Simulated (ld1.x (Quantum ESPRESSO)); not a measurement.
**Bi (Z = 83): TM pseudisation with LDA (PZ), scalar-relativistic reference atom.**

```
Element                 : bismuth
Generator               : ld1.x (Quantum ESPRESSO) 7.5
Type                    : norm-conserving Troullier–Martins (Kleinman–Bylander form)
Functional              : LDA (PZ)
Relativity              : scalar-relativistic
Frozen core             : [Kr] 4d10 4f14
Valence charge          : 23
Reference configuration : 5s2 5p6 5d10 6s2 6p3
Partial waves           : 5s (bound): rc 1.25 bohr; 5p (bound): rc 1.45 bohr; 5d (bound): rc 1.30 bohr
Local potential         : all-electron potential smoothed inside 1.05 bohr (lloc = -1)
Core correction         : Bessel-smoothed model core inside 1.20 bohr
```

Occupied shells without a wave of their own: 6p, 6s. They enter only through the test configuration that unscreens the potential, and ld1.x also counts them in the model core charge.

All-electron outer shells of the reference configuration (LDA (PZ), scalar-relativistic, ld1.x):

```json
{"shell": "4d", "level (eV)": "-429.90", "outermost node (bohr)": "0.19", "outermost maximum (bohr)": "0.38"}
{"shell": "5s", "level (eV)": "-158.02", "outermost node (bohr)": "0.44", "outermost maximum (bohr)": "0.77"}
{"shell": "4f", "level (eV)": "-152.95", "outermost node (bohr)": "–", "outermost maximum (bohr)": "0.34"}
{"shell": "5p", "level (eV)": "-95.96", "outermost node (bohr)": "0.48", "outermost maximum (bohr)": "0.86"}
{"shell": "5d", "level (eV)": "-27.18", "outermost node (bohr)": "0.51", "outermost maximum (bohr)": "1.03"}
{"shell": "6s", "level (eV)": "-14.76", "outermost node (bohr)": "0.98", "outermost maximum (bohr)": "1.86"}
{"shell": "6p", "level (eV)": "-4.77", "outermost node (bohr)": "1.14", "outermost maximum (bohr)": "2.44"}
```

Is a potential produced?

No. ld1.x (Quantum ESPRESSO) 7.5 stopped with "run_pseudo: Errors in PS-KS equation": the pseudo-atom solver did not find the valence states with the expected number of nodes, which is the usual sign of a ghost state. Before that it printed "Warning: n=2, l=0 expected 1 nodes, found 2".

Cost: the calculation behind this lasted 1.2 s of wall time on one thread (processor not recorded).
